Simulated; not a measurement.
Q: These are the eigenvalues of the occupied orbitals of an atom or ion with whole-number occupations (eV). All-electron calculation, scalar-relativistic Kohn-Sham, PBE, spin-polarised, spherical densities, finite nucleus; Fermi nuclear charge, rms radius of each element as measured or else 0.836 A^(1/3) + 0.57 fm. Program: a radial shooting solver on a logarithmic mesh with Libxc functionals.

1s up: -133278.0
1s down: -133277.8
2s up: -26406.93
2s down: -26406.82
2p up: -21741.59
2p down: -21741.43
3s up: -7638.852
3s down: -7638.721
3p up: -6357.478
3p down: -6357.334
3d up: -5337.434
3d down: -5337.296
4s up: -2821.759
4s down: -2821.531
4p up: -2397.526
4p down: -2397.278
4d up: -2004.635
4d down: -2004.375
4f up: -1605.076
4f down: -1604.837
6p up: -771.5645

Which element is it, and in what charge state? The configuration may be excited. Open shells, if any, are filled with parallel spins first.

A: Z = 97, berkelium, charge +36: Bk36+ in [Kr] 4d10 4f14 6p1. The list shows which subshells hold electrons but not how many an open one holds; the 1s level, -4897.9 hartree, gives Z - s = 99.0 by -(Z - s)^2/2, which with screening and relativity narrows Z to a few neighbours, and the depths of the outer levels then fix element, charge and occupations together.

The run behind this needed 0.22 s (wall time) on one thread (processor not recorded).
